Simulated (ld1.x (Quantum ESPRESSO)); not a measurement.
**LDA (PZ) PAW dataset for Ba, scalar-relativistic all-electron reference.**

ld1.x (Quantum ESPRESSO) 7.5 was run on this input:

```
&input
   title='Ba', zed=56., rel=1, dft='PZ', iswitch=3,
   config='[Xe] 5d0 6s1.5 6p0',
   nld=3, rlderiv=4.40, eminld=-5.0, emaxld=5.0, deld=0.02
 /
 &inputp
   pseudotype=3, lpaw=.true., tm=.true., lloc=-1, rcloc=3.25,
   nlcc=.true., new_core_ps=.true., rcore=1.65,
   which_augfun='GAUSS', rmatch_augfun=1.70,
   file_pseudopw='Ba.UPF', file_wfcaegen='ae.wfc', file_wfcncgen='nc.wfc', file_beta='beta', file_chi='chi', file_wfcusgen='us.wfc'
 /
6
5S  1  0   2.00   0.00  2.10  2.25  0.0
6S  2  0   1.50   0.00  2.10  2.25  0.0
5P  2  1   6.00   0.00  2.50  2.85  0.0
6P  3  1   0.00   0.00  2.50  2.85  0.0
5D  3  2   0.00   0.00  2.90  4.05  0.0
5D  3  2   0.00   0.40  2.90  4.05  0.0
 &test
   configts(1)='5s2 5p6 5d0 6s1.5 6p0'
 /
```

Command:

```bash
ld1.x < Ba.in > Ba.out
```

The program printed (shortened: banner, matrices, multipoles, cross overlaps and the repeated all-electron block are left out):

```
[... start of the log left out ...]
     s(4D/4D) =  1.000000  <r> =   0.8010  <r2> =    0.7457  r(max) =   0.6957
     s(5D/5D) =  1.000000  <r> =   3.2813  <r2> =   12.8465  r(max) =   2.4587
     s(6S/6S) =  1.000000  <r> =   4.4748  <r2> =   22.5015  r(max) =   3.9537
     s(6P/6P) =  1.000000  <r> =   5.7191  <r2> =   36.7949  r(max) =   5.0136

     ------------------------ End of All-electron run ------------------------

     --------------------- Generating PAW atomic setup --------------------

      Generating local potential from pseudized AE potential:
      Matching radius rcloc =   3.2500

      Local pseudo, rcloc= 3.237 Estimated cut-off energy=     2.29 Ry

      Computing core charge for nlcc:

       r > 1.67 : true rho core
      Core charge pseudized with two Bessel functions
      Integrated core pseudo-charge :   6.11
      Wfc-us  5S rcutus= 2.225  Estimated cut-off energy=    10.64 Ry
      Wfc-us  6S rcutus= 2.225  Estimated cut-off energy=    19.85 Ry
      Wfc-us  5P rcutus= 2.857  Estimated cut-off energy=    10.36 Ry
      Wfc-us  6P rcutus= 2.857  Estimated cut-off energy=    18.92 Ry
      Wfc-us  5D rcutus= 4.054  Estimated cut-off energy=     7.07 Ry
      Wfc-us  5D rcutus= 4.054  Estimated cut-off energy=    12.88 Ry

     Required augmentation: GAUSS   radius:    1.700000
     Message from routine us2paw:
     GAUSS augmentation functions are ususally harder than BESSEL; use BESSEL instead unless you have discontinuity in local potential

 %%%%%%%%%%%%%%%%%%%%%%%%%%%%%%%%%%%%%%%%%%%%%%%%%%%%%%%%%%%%%%%%%%%%%%%%%%%%%%
     Error in routine new_paw_hamiltonian (1):
     negative rho
 %%%%%%%%%%%%%%%%%%%%%%%%%%%%%%%%%%%%%%%%%%%%%%%%%%%%%%%%%%%%%%%%%%%%%%%%%%%%%%

     stopping ...
```

The run stopped because the spherical valence density built from the smooth waves and the augmentation charge turned negative at some radius.

The run took about 0.18 s on one core of a shared server CPU.
